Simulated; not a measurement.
A set of 12 reactions (group exchange), with CCSD(T)/CBS values in kJ/mol:

| reaction | ΔE |
| --- | --- |
| `N[CH](F)[AlH][OH]` + `BC` → `C[BH][AlH][OH]` + `NCF` | 3.1 |
| `[CH3][AlH][CH2]CCl` + `CI` → `[CH3][AlH][CH3]` + `ClCCI` | -11.9 |
| `BB[SiH](O)C=N` + `[CH2]1[CH2][AlH]1` → `N=[CH][Al]1[CH2][CH2]1` + `BB[SiH2]O` | 1.3 |
| `OB[SiH3]` + `[CH3][SnH3]` → `[SiH3]B[CH2][SnH3]` + H₂O | 89.3 |
| `C/[C]([GeH3])=C\F` + `BC` → `B[CH2][GeH3]` + `C/C=C\F` | -14.0 |
| `[CH3][AlH][CH]=N` + `C[SiH3]` → `N=[CH][AlH][CH2][SiH3]` + CH₄ | -17.8 |
| `CB[SiH2]SC` + `CC` → `CC[SiH2]SC` + `BC` | -9.3 |
| `[OH][GeH2][GeH2][F]` + `[AlH3]` → `[F][GeH2][AlH2]` + `[OH][GeH3]` | -2.3 |
| `O[SiH2][AlH][SiH3]` + `CC(F)Cl` → `O[SiH2][AlH2]` + `FC(Cl)C[SiH3]` | 18.1 |
| `[GeH3][SiH2][GeH2][GeH3]` + `CSC` → `CS[SiH2][GeH3]` + `[CH3][GeH2][GeH3]` | -58.6 |
| `CCCCl` + `[CH3][SnH2][SiH3]` → `[CH3][SnH]([CH3])[SiH3]` + `CCCl` | -28.8 |
| `B[SiH2]CCl` + CH₃SH → `B[SiH2]CS` + `CCl` | -1.1 |

Calculated with an electronic-structure code (gas phase, PBE0-D4/def2-TZVP geometries, no zero-point term in ΔE). CBS: MP2 limit from def2 TZ/QZ plus the TZ coupled-cluster correction, frozen cores. This one scheme is used for every species. Double bonds are as drawn, so ΔE can hold a change between cis and trans. DFT in def2-TZVPP. def2 core potentials past Kr. For Ge, I, Sn outer-core shells are correlated without core-valence functions, which leaves a few kJ/mol of doubt a bond. Scalar relativity is left out up to krypton. Each species was taken in one conformer, which may not be the lowest. Close contacts that the SMILES don't draw, and that count in the energies: H···B 1.34 Å in `BB[SiH2]O`; Cl···B 2.22 Å in `B[SiH2]CCl`.

Problem. Give the mean, mean absolute and largest difference (level minus CCSD(T)/CBS, kJ/mol) for: PBE-D4, PBE0-D4, ωB97X-V, PBE, r2SCAN, PBE0, MP2/def2-TZVPP, SCS-MP2/def2-TZVPP, CCSD/def2-TZVPP, CCSD(T)/def2-TZVPP, HF/def2-QZVPP, MP2/def2-QZVPP, HF/CBS(def2), CCSD/CBS(def2). (Estimate.)

Solution. The program gave:
| level | mean | mean absolute | largest |
| --- | --- | --- | --- |
| PBE-D4 | 3.7 | 6.1 | 14.9 |
| PBE0-D4 | 3.2 | 4.5 | 11.2 |
| ωB97X-V | 4.5 | 4.7 | 17.6 |
| PBE | 4.1 | 7.6 | 16.7 |
| r2SCAN | 3.2 | 3.7 | 11.0 |
| PBE0 | 3.6 | 5.9 | 12.6 |
| MP2/def2-TZVPP | -1.7 | 4.0 | -10.2 |
| SCS-MP2/def2-TZVPP | 0.4 | 4.0 | 10.6 |
| CCSD/def2-TZVPP | 2.2 | 4.0 | 16.7 |
| CCSD(T)/def2-TZVPP | 1.2 | 1.6 | 7.5 |
| HF/def2-QZVPP | 7.2 | 16.2 | 80.0 |
| MP2/def2-QZVPP | -2.5 | 4.7 | -12.6 |
| HF/CBS(def2) | 7.2 | 16.2 | 79.9 |
| CCSD/CBS(def2) | 1.0 | 2.6 | 13.1 |

The largest T1 diagnostic in the set is 0.014, for `OB[SiH3]` (customary mark 0.02).

CCSD(T)/CBS is a level of theory with its own doubt, and the functionals carry their triple-zeta basis error, so these figures describe this set and don't rank the functionals.

Wall-clock times of runs on species here (3 to 15 atoms): PBE-D4/def2-TZVPP single point (46 runs), 0.25 to 5 s each on 2 to 4 threads, plus one NVIDIA H100 GPU for 3 of the runs; wB97X-V/def2-TZVPP single point (46 runs), 0.5 to 15 s each on 2 to 4 threads, plus one NVIDIA H100 GPU for 3 of the runs; MP2/def2-QZVPP single point (35 runs), 3.5 to 37 s each on 2 to 4 threads, plus one NVIDIA H100 GPU for 3 of the runs; PBE0-D4/def2-TZVP vibrational analysis (34 runs), 0.8 s to 5.2 min each on 2 to 4 threads, plus one NVIDIA H100 GPU for one of the runs. They ran on various AMD EPYC, Arm Neoverse and Intel Xeon processors (where recorded). Some hosts and some GPUs were shared with other jobs. The program was a development build.
